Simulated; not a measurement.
Reactions of CH6ClNSSi (`CS[SiH](N)Cl`).

Calculated with an electronic-structure code (gas phase, PBE0-D4/def2-TZVP geometries, no zero-point term in ΔE). CBS: MP2 limit from def2 TZ/QZ plus the TZ coupled-cluster correction, frozen cores. This one scheme is used for every species. DFT in def2-TZVPP. def2 core potentials past Kr. For Br, Ge, Mo, Sn outer-core shells are correlated without core-valence functions, which leaves a few kJ/mol of doubt a bond. Scalar relativity is left out up to krypton. Each species was taken in one conformer, which may not be the lowest.

```
                                                                                   reaction  ωB97X-V (kJ/mol)  ωB97M-V (kJ/mol)  r2SCAN-D4 (kJ/mol)
                                               `CS[SiH](N)Cl` + H₂S → `N[SiH](S)Cl` + CH₃SH                 0                 0                   0
                              `CS[SiH](N)Cl` + `N[SiH2]CCl` → `CN[SiH2]CCl` + `N[SiH](S)Cl`                24                26                  27
                                        `CS[SiH](N)Cl` + `OCCCF` → `COCCCF` + `N[SiH](S)Cl`                21                23                  22
            `CS[SiH](N)Cl` + `C[O][GeH]([OH])[F]` → `CO[SiH](Cl)SC` + `[NH2][GeH]([OH])[F]`               -17               -18                 -17
`CS[SiH](N)Cl` + `[NH]=[Mo](=[NH])([F])[Cl]` → `CS[SiH](N)F` + `[NH]=[Mo](=[NH])([Cl])[Cl]`               -51               -54                 -54
                                               `CS[SiH](N)Cl` + NH₃ → `N[SiH](N)Cl` + CH₃SH                -6                -6                  -2
                                              `CS[SiH](N)Cl` + HBr → `N[SiH](Cl)Br` + CH₃SH               -31               -31                 -30
             `CS[SiH](N)Cl` + `[CH3][SnH]([F])[SH]` → `N[SiH](S)Cl` + `C[S][SnH]([CH3])[F]`                 4                 4                   3
```

Question: Give the CCSD(T)/CBS values in the same order. (Estimate.)

Answer: the program gave: 1, 27, 26, -19, -67, -3, -32, 2 kJ/mol.

Largest T1 diagnostic: 0.021, for `[NH]=[Mo](=[NH])([F])[Cl]`.

Wall times of runs on species here (2 to 15 atoms): PBE0-D4/def2-TZVPP single point (20 runs), 0.25 to 6.5 s each on 2 to 8 threads, plus one NVIDIA H100 GPU for 2 of the runs; PBE0-D4/def2-TZVP vibrational analysis (15 runs), 2.9 s to 3.1 min each on 2 to 8 threads, plus one NVIDIA H100 GPU for one of the runs. They ran on various AMD EPYC, Arm Neoverse and Intel Xeon processors (where recorded). Some hosts and some GPUs were shared, so the times are rough. The program was a development build.
